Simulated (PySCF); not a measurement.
Compound: C4H10NOSi2 (doublet state).
Structure used (GFN2-xTB), in Å, numbered top down from 1:
```xyz
18
C4H10NOSi2 angstrom
C      0.745   -2.951    0.963
C      0.220   -1.988    0.469
Si    -0.487   -0.462   -0.325
N     -1.928   -0.191    0.584
C     -2.779    0.960    0.419
Si     0.877    1.390   -0.084
O      2.315    1.102   -0.807
C      3.244    0.159   -0.664
H      1.186   -3.800    1.402
H     -0.720   -0.880   -1.734
H     -2.454   -1.003    0.872
H     -2.161    1.834    0.220
H     -3.489    0.846   -0.410
H     -3.349    1.140    1.333
H      1.115    1.758    1.323
H      0.535    2.601   -0.832
H      4.017    0.132   -1.406
H      3.102   -0.639    0.041
```

The hyperfine couplings belong to this conformer and change with its torsions.

The species is `C#C[Si@@H](NC)[SiH2]O[CH2]` [radical].

Computed with PySCF 2.14.0, UKS B3LYP, pcH-1 on C H N O Si, non-relativistic, mean-field spin-orbit, GIAO. The structure is a single GFN2-xTB conformer in the gas phase; no vibrational or solvent corrections. Couplings are sensitive to structure, and on GFN2-xTB geometries they can be far from those on DFT ones. The SCF solution wasn't tested for stability.

The largest Mulliken spin populations are on C8 (+0.96) and O7 (+0.10). C8 is the only atom above +0.15. The angles at C8 add up to 358.9°, so it is planar; its axial dipolar tensor and the negative couplings of its protons fit spin in a p orbital normal to that plane.

(1) McConnell's relation a(H) = Q·ρ ties the coupling of a proton on a planar π carbon to the spin population of that carbon. What Q do the computed values give?

## Answers

(1) 
```json
{"H": "H17", "C": "C8", "ρ(C)": "+0.964", "a(H) (G)": "-21.70", "a/ρ (G)": "-22.5"}
{"H": "H18", "C": "C8", "ρ(C)": "+0.964", "a(H) (G)": "-21.68", "a/ρ (G)": "-22.5"}
```

These protons share one ρ (within 0.01), so their mean ratio, Q = -22.5 G, is no test of linearity. In every row coupling and population have opposite signs.

Couplings in gauss use g_iso = 2.0032.

The PySCF run behind this (18 atoms in its input) took 2.3 min (wall time) on one thread of Arm Neoverse V1, with a peak memory of 1.1 GiB. The host was shared with other jobs, which can slow a run.
